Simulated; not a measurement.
`F[SiH2][AlH2]` + `N[Si](F)(Cl)Cl` → `F[SiH2]N[Si](F)(Cl)Cl` + `[AlH3]` at 700 K and 1 bar (cleavage of the Si–Al bond).

Program: an electronic-structure code. Geometries: PBE0-D4/def2-TZVP. ΔE: electronic, gas phase. CCSD(T)/CBS is the MP2 limit (def2-TZVPP, def2-QZVPP) plus CCSD(T) − MP2 in def2-TZVPP, frozen cores. This one scheme is used for every species. One conformer a species, not always the lowest.

```csv
species,CCSD(T)/CBS energy (Eh),H − E (kJ/mol),S (J/(mol·K))
`F[SiH2][AlH2]`,-633.31837,146.3,404.2
`N[Si](F)(Cl)Cl`,-1364.55198,154.2,448.4
`F[SiH2]N[Si](F)(Cl)Cl`,-1754.12128,211.8,566.3
`[AlH3]`,-243.78045,80.2,251.4
```

H − E and S are ideal-gas, rigid-rotor, harmonic terms from PBE0-D4/def2-TZVP, for one conformer and one mirror image of each species. 1 Eh = 2625.50 kJ/mol, R = 8.31446 J/(mol·K).

By hand: ΔE, ΔH, ΔS and ΔG.

ΔE = (-1754.12128) + (-243.78045) − (-633.31837) − (-1364.55198) = -0.03138 Eh = -82.4 kJ/mol. Δ(H − E) = 211.8 + 80.2 − 146.3 − 154.2 = -8.5, so ΔH = -90.9 kJ/mol. ΔS = 566.3 + 251.4 − 404.2 − 448.4 = -34.9 J/(mol·K). ΔG = -90.9 − 700 × (-34.9)/1000 = -66.5 kJ/mol.

By hand: the equilibrium constant, and the temperature at which ΔG would vanish if ΔH and ΔS stayed fixed.

log₁₀ K = −ΔG/(RT ln 10) = 5.0. ΔG = 0 at ΔH/ΔS = 2605 K, far beyond where these terms or the molecules hold.

ΔH outweighs TΔS. A doubt of 5 kJ/mol in ΔE shifts log₁₀ K by 0.4 here. Other conformers and mirror images would add mixing entropy, several J/(mol·K) or more a flexible species. Modes under 60 cm⁻¹, often nearly free rotors, make the harmonic entropy too high. These are equilibria of isolated gas molecules and say nothing of rates. Largest T1 diagnostic: 0.012 (customary marks: 0.02 for closed shells, 0.045 for open ones).

Wall-clock times of runs on species here (4 to 10 atoms): PBE0-D4/def2-TZVPP single point (4 runs), 0.35 to 13 s each on 2 to 4 threads; PBE0-D4/def2-TZVP vibrational analysis (4 runs), 6 to 76 s each on 2 to 4 threads, plus one NVIDIA H100 GPU for one of the runs. The processor was Arm Neoverse V1 (where recorded). Some hosts and some GPUs were shared, so the times are rough. The program was a development build.
